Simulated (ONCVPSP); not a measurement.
Plane-wave convergence, ONCV potential for lutetium

- Element: Lu
- Generator: ONCVPSP 4.0.1
- Type: optimised norm-conserving Vanderbilt (ONCV)
- Functional: BLYP
- Relativity: fully relativistic
- Frozen core: [Kr] 4d10 4f14
- Valence charge: 11
- Reference configuration: 5s2 5p6 5d1.5 6s1.5
- Partial waves: 5s+6s: rc 2.15 bohr, ncon 4, nbas 8, qcut 6.8 1/bohr, 3 projectors, debl 2.5 Ha; 5p: rc 2.15 bohr, ncon 5, nbas 9, qcut 7.4 1/bohr, 3 projectors, debl 1.1 Ha; 5d: rc 3.60 bohr, ncon 3, nbas 8, qcut 5 1/bohr, 2 projectors, debl 2.5 Ha
- Local potential: polynomial inside 1.80 bohr (lpopt 5, dvloc0 2 Ha)
- Core correction: none

Open shells are filled in proportion to 2j + 1.

**Question.** For each optimised wave give the share of its norm inside rc, the residual kinetic energy above qcut (Ha) and the cutoffs (Ha) for errors of 10, 1, 0.1 and 0.01 mHa per electron.

**Answer.**

```tsv
wave	norm inside rc	residual KE	10 mHa	1 mHa	0.1 mHa	0.01 mHa
5s	0.980	3.0e-08	8.2	12.8	15.9	18.3
6s	0.093	8.7e-08	3.7	11.8	15.8	18.6
s projector 3	0.134	2.3e-06	11.3	16.0	19.1	21.9
5p j=3/2	0.908	3.0e-07	6.7	15.6	20.1	23.3
p projector 2 j=3/2	0.053	1.2e-07	5.0	7.8	17.9	21.9
p projector 3 j=3/2	0.123	1.0e-06	6.3	15.7	21.1	24.7
5p j=1/2	0.944	2.1e-07	7.9	10.2	18.5	22.4
p projector 2 j=1/2	0.058	1.2e-07	5.9	8.5	15.8	21.4
p projector 3 j=1/2	0.143	1.1e-06	7.3	10.2	20.2	24.4
5d j=5/2	0.692	8.8e-09	5.1	6.8	8.3	9.4
d projector 2 j=5/2	0.194	2.3e-07	7.5	9.0	10.2	11.1
5d j=3/2	0.737	8.9e-09	5.3	7.0	8.4	9.6
d projector 2 j=3/2	0.197	2.9e-07	7.6	9.1	10.3	11.1
```

The occupied waves need 16 Ha and 20 Ha for 1 and 0.1 mHa. 1 of 4 tests not solved or not reliable.

The ONCVPSP run behind this took 12 s (wall time) on one thread (processor not recorded).
